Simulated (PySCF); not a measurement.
SMILES [OH2+]c1ccccc1 (charge +1) (CAM-B3LYP/def2-SVP optimised geometry):

```
14

O      1.378    -1.907     0.029
C      0.648    -0.626    -0.004
C     -0.729    -0.690     0.002
C     -1.405     0.530     0.002
C     -0.695     1.729     0.000
C      0.698     1.729     0.000
C      1.403     0.526     0.000
H      0.885    -2.677    -0.323
H      2.291    -1.875    -0.324
H     -1.274    -1.636     0.014
H     -2.496     0.534     0.005
H     -1.235     2.677     0.000
H      1.251     2.670     0.002
H      2.496     0.513     0.011
```

Computed with CAM-B3LYP/def2-TZVP in PySCF.

### Question
What are the frontier orbital energies?

### Answer
HOMO-2 -16.07 eV, HOMO-1 -13.30 eV, HOMO -13.29 eV, LUMO -4.68 eV, LUMO+1 -3.93 eV.

On the same geometry PySCF with PBE/def2-TZVP gives HOMO-2 -13.09 eV, HOMO-1 -11.11 eV, HOMO -11.03 eV, LUMO -6.52 eV, LUMO+1 -5.97 eV.

Meta-Löwdin charges at CAM-B3LYP/def2-TZVP: O1 -0.28, C2 0.17, C3 -0.14, C4 -0.07, C5 -0.08, C6 -0.07, C7 -0.14, H8 0.43, H9 0.43, H10 0.15, H11 0.15, H12 0.15, H13 0.15, H14 0.15.
